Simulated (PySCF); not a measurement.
PySCF input:

```python
from pyscf import gto, scf, dft

mol = gto.M(
    atom='''
    O    -1.41870754    0.58902210    0.00232765
    Se    0.01180350   -0.30243437    0.00972876
    O     1.36854264    0.69632397   -0.04367488
    ''',
    basis='def2-tzvpd',
    charge=-1,
    spin=1,
    verbose=4,
)

mf = scf.UHF(mol).density_fit(auxbasis='def2-universal-jkfit')
mf.conv_tol = 1e-9
mf.max_cycle = 100
mf.max_memory = 1500
mf.kernel()
if not mf.converged:
    mf = mf.newton()
    mf.kernel(mf.make_rdm1())
for _ in range(2):
    mo, _, stable, _ = mf.stability(return_status=True)
    if stable:
        break
    mf.kernel(mf.make_rdm1(mo, mf.mo_occ))
mf.analyze()
```

Which total energy does the run end on?

-2549.59644 Eh (HF/def2-TZVPD).
